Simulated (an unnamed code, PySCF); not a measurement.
Species: difluoro(methoxy)borane, CH₃BF₂O, charge 0, multiplicity 1. 
Coordinates optimised at B3LYP-D3(BJ)/def2-TZVP (unnamed code):
```
O
B 1 1.3394
F 2 1.3257 1 119.33
F 2 1.3340 3 117.66 1 -179.99
C 1 1.4285 2 123.18 3 179.98
H 5 1.0893 1 108.31 2 121.60
H 5 1.0894 6 109.19 1 -117.82
H 5 1.0898 6 109.67 7 -120.18
```

Dipole moments at this geometry, in debye (magnitudes).

```tsv
level	program	dipole (D)
revPBE/def2-TZVPD	unnamed code	2.31
B3LYP/def2-TZVPD	PySCF	(withheld)
PBE0/def2-TZVPD	unnamed code	2.42
HSE06/def2-TZVPD	unnamed code	2.42
wB97M-V/def2-TZVPD	unnamed code	2.42
CCSD(T)/aug-cc-pVDZ	unnamed code	(withheld)
```

**Question.** Complete the blanks.

**Answer.** 
- B3LYP/def2-TZVPD, dipole (D): 2.44
- CCSD(T)/aug-cc-pVDZ, dipole (D): 2.44
